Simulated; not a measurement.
All-electron atom: Ac57+ in [Ar] 3d10 4s2 4p2.

Calculated with a radial shooting solver on a logarithmic mesh with Libxc functionals: scalar-relativistic Kohn-Sham, BLYP, spin-polarised, spherical densities, finite nucleus; open shells are filled with parallel spins first (spin-orbit coupling, left out, can overturn this in heavy ions); Fermi nuclear charge, rms radius 5.6697 fm.

Energy parts (eV):
| part | energy |
|---|---|
| total | -627693.02 |
| kinetic | 738331.36 |
| electron-nucleus | -1463862.11 |
| Hartree | 106438.28 |
| exchange-correlation | -8600.56 |

Orbitals (lengths in bohr, moments of r in powers of bohr; <r^-3> diverges for s and p1/2):
orbital	occ.	eigenvalue (eV)	<r^-3>
1s up	1	-110325.2	-
1s down	1	-110322.3	-
2s up	1	-23034.99	-
2s down	1	-23033.41	-
2p up	3	-19886.08	41480
2p down	3	-19883.71	41480
3s up	1	-8046.595	-
3s down	1	-8043.960	-
3p up	3	-7155.260	10370
3p down	3	-7152.271	10380
3d up	5	-6374.944	1195
3d down	5	-6372.215	1195
4s up	1	-3938.456	-
4s down	1	-3924.358	-
4p up	2	-3602.379	3654
4p down	0	-3588.146	3660
4d up	0	-3292.065	418.3
4d down	0	-3278.676	419.7
5s up	0	-2332.893	-
5s down	0	-2330.609	-

The highest occupied level is 4p up at -3602.4 eV. The density falls to 0.001 e/bohr^3 at r = 0.78 bohr. The spin density at the nucleus is -127.01 e/bohr^3 (1s -83.10, 2s 23.59, 3s 5.02, 4s -72.52). Spin moment in Bohr magnetons: 2. Summed over all electrons, <r^2> = 0.9085 bohr^2, which gives a Langevin (diamagnetic) susceptibility term of -0.72 x 10^-6 cm^3/mol.

Cost: the calculation behind this needed 0.17 s (wall time) on one thread (processor not recorded).
